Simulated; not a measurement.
The numbers below are computed, except where a source is named.
Lr4+, configuration [Rn] 5f13 (the NIST ground configuration).

Level of theory: Dirac Kohn-Sham, PBE, spin-unpolarised, spherical densities, point nucleus; open shells fill j = l - 1/2 first (a radial shooting solver on a logarithmic mesh with Libxc functionals).

Energy parts (eV):
part                       energy
total                 -1028109.90
kinetic                1367413.17
electron-nucleus      -2751395.18
Hartree                 372036.14
exchange-correlation    -16164.03

Orbitals (lengths in bohr, moments of r in powers of bohr; <r^-3> diverges for s and p1/2; r(max) is where P^2 peaks):
orbital  occ.  eigenvalue (eV)  <r^-3>    r(max)
1s1/2       2        -153892.1       -  0.006450
2s1/2       2        -30097.19       -   0.04032
2p1/2       2        -29097.73       -   0.02769
2p3/2       4        -22251.48   53690   0.03820
3s1/2       2        -7890.094       -    0.1148
3p1/2       2        -7441.371       -    0.1056
3p3/2       4        -5817.447   14010    0.1261
3d3/2       4        -5151.021    2522   0.09608
3d5/2       6        -4847.606    1800    0.1013
4s1/2       2        -2168.672       -    0.2545
4p1/2       2        -1961.112       -    0.2497
4p3/2       4        -1514.404    3935    0.2882
4d3/2       4        -1198.906   681.0    0.2746
4d5/2       6        -1121.321   470.7    0.2850
4f5/2       6        -705.6516   123.8    0.2364
4f7/2       8        -683.7225   113.9    0.2409
5s1/2       2        -541.1905       -    0.5147
5p1/2       2        -454.4536       -    0.5242
5p3/2       4        -335.7016    1038    0.5997
5d3/2       4        -211.7581   156.1    0.6305
5d5/2       6        -194.3811   105.6    0.6536
5f5/2       6         -56.1303   16.54    0.7518
5f7/2       7         -53.3375   14.78    0.7675
6s1/2       2        -112.8934       -     1.066
6p1/2       2         -85.9591       -     1.146
6p3/2       4         -65.9251   164.7     1.352
6d3/2       0         -36.7029   14.80     1.714
6d5/2       0         -35.0858   9.809     1.795
7s1/2       0         -35.5963       -     2.439

The highest occupied level is 5f7/2 at -53.337 eV. For comparison, the ionisation energy in NIST's Atomic Spectra Database is 56 eV (theoretical). In exact Kohn-Sham theory the highest level is minus the ionisation energy, but local and semilocal functionals leave it too shallow, through self-interaction and a potential that decays too fast; potentials with the right tail come closer.

Beside tabulated values, note that spin-unpolarised runs miss the spin-polarisation part of the exchange energy of open shells.

The run behind this took 0.23 s on one thread (processor not recorded).
